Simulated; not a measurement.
The neptunium ion Np17+, 76 electrons, occupied as [Xe] 4f14 5d8. Method: Dirac Kohn-Sham, PBE, spin-unpolarised, spherical densities, point nucleus; open shells are shared between the two j in proportion to 2j + 1; computed with a radial shooting solver on a logarithmic mesh with Libxc functionals.

Unscreened Slater integrals over Kohn-Sham orbitals (cm^-1). Large and small components are both included.

integral,value
"F0(5d5/2,5d5/2)",243510
"F2(5d5/2,5d5/2)",130090
"F4(5d5/2,5d5/2)",89564
"F0(5d5/2,5d3/2)",246510
"F2(5d5/2,5d3/2)",131490
"G2(5d5/2,5d3/2)",131070
"G4(5d5/2,5d3/2)",90249
"F0(5d5/2,5p3/2)",255150
"F2(5d5/2,5p3/2)",135550
"G1(5d5/2,5p3/2)",170870
"G3(5d5/2,5p3/2)",108710
"F0(5d5/2,5p1/2)",265030
"G3(5d5/2,5p1/2)",100850
"F0(5d3/2,5d3/2)",249680
"F2(5d3/2,5d3/2)",133210
"F0(5d3/2,5p3/2)",258770
"F2(5d3/2,5p3/2)",138110
"G1(5d3/2,5p3/2)",175180
"G3(5d3/2,5p3/2)",111570
"F0(5d3/2,5p1/2)",269320
"G1(5d3/2,5p1/2)",167520
"F0(5p3/2,5p3/2)",269270
"F2(5p3/2,5p3/2)",145640
"F0(5p3/2,5p1/2)",281620
"G2(5p3/2,5p1/2)",143700
"F0(5p1/2,5p1/2)",296970

The run behind this took 0.19 s of wall time on one thread (processor not recorded).
